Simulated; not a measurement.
Species: Hg3+. Configuration: [Xe] 4f14 5d9. All-electron calculation, Dirac Kohn-Sham, exchange-only B88, spin-unpolarised, spherical densities, finite nucleus; open shells fill j = l - 1/2 first; Fermi nuclear charge, rms radius 5.4648 fm. Program: a radial shooting solver on a logarithmic mesh with Libxc functionals.

Normalised radial functions P(r) = r R(r) (large component), r in bohr:

r	5d3/2	5d5/2
0.000849	0.0000	0.0000
0.001141	0.0000	0.0000
0.001547	0.0001	0.0000
0.002096	0.0001	0.0000
0.002819	0.0002	0.0001
0.00382	0.0005	0.0003
0.005177	0.0010	0.0006
0.00696	0.0021	0.0014
0.009433	0.0045	0.0032
0.01278	0.0094	0.0071
0.01733	0.0194	0.0154
0.0233	0.0380	0.0316
0.03157	0.0724	0.0626
0.04279	0.1287	0.1150
0.05753	0.2048	0.1882
0.07796	0.2859	0.2704
0.1057	0.3170	0.3103
0.1421	0.2249	0.2346
0.1925	-0.0321	-0.0047
0.2609	-0.3474	-0.3173
0.3508	-0.4674	-0.4594
0.4754	-0.2078	-0.2373
0.6444	0.3350	0.2810
0.8663	0.8053	0.7587
1.174	0.9520	0.9373
1.591	0.7627	0.7789
2.139	0.4487	0.4762
2.899	0.1816	0.2019
3.929	0.0460	0.0542
5.283	0.0066	0.0083
7.16	0.0004	0.0005

5d3/2: eigenvalue -42.378 eV, 2 radial nodes at r = 0.187, 0.539 bohr, <r> = 1.37 bohr, 90 % of the charge inside 2.07 bohr. 5d5/2: eigenvalue -40.322 eV, 2 radial nodes at r = 0.192, 0.553 bohr, <r> = 1.41 bohr, 90 % of the charge inside 2.14 bohr.

The run behind this took 0.19 s (wall time) on one thread (processor not recorded).
